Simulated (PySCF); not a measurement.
Cartesian coordinates in Å; atom numbers follow the order of the lines, from 1:
```xyz
19

Hf    0.216    0.314    0.310
C    -1.879    0.985    0.608
C     1.452    1.092    1.981
C     0.928    1.237   -1.580
N     0.303   -1.727    0.173
Si   -0.623   -2.583   -1.028
H    -2.547    0.224    1.049
H    -2.330    1.292   -0.354
H    -1.903    1.870    1.273
H     2.477    0.676    1.984
H     1.552    2.192    1.920
H     1.003    0.863    2.966
H     1.725    0.660   -2.080
H     1.335    2.247   -1.379
H     0.109    1.359   -2.313
H     0.879   -2.306    0.784
H    -1.348   -1.517   -1.795
H    -1.636   -3.520   -0.448
H     0.223   -3.366   -1.984
```

PySCF calculation with PBE0/pcSseg-1 (def2-TZVP on Hf) with gauge-including orbitals and PBE0-D3(BJ)/def2-SVP geometry; isolated molecule, averaged over atoms made equivalent by symmetry, fast rotation or ring inversion, scalar relativity only through the core potential, one conformer.

Referencing at the same level of theory: 13C and 1H and 29Si vs TMS; 15N against NH3.

```
                           atoms  nucleus  count  δ (ppm)
                              N5      15N      1    140.4
H7/H8/H9/H10/H11/H12/H13/H14/H15       1H      9        ?
                        C2/C3/C4      13C      3     31.1
                             H16       1H      1     3.86
                             Si6     29Si      1        ?
                     H17/H18/H19       1H      3     4.86
```

Fill in the missing shifts.

Results:


- H7/H8/H9/H10/H11/H12/H13/H14/H15: 0.54 ppm, hydrogen on a carbon bonded to Hf
- Si6: -69.0 ppm, silicon bonded to N, 3 H

Hf is described by an effective core potential, so it has no shielding of its own here; spin–orbit effects on the atoms bonded to it, which can be large, are absent, and the values of these neighbours are rough. Exchangeable OH/NH protons stand at their gas-phase positions; hydrogen bonding in a real sample shifts them, mostly to higher δ. Shifts are as computed, not scaled to solution data. Of 1309 compounds with measured shifts, 239 miss one by over three times the rms of a fit or turn the order of signals round; such compounds aren't used in these exercises. Experimental scales use liquid or dissolved standards, which lie at an offset from isolated NH3 (liquid NH3: subtract about 20 ppm).

Time and hardware: the PBE0/pcSseg-1 Hf:def2-TZVP NMR shielding run behind this (19 atoms in its input) needed 44 s on one thread of Arm Neoverse V1, with a peak memory of 1.1 GiB. The host was shared, so the time is rough.
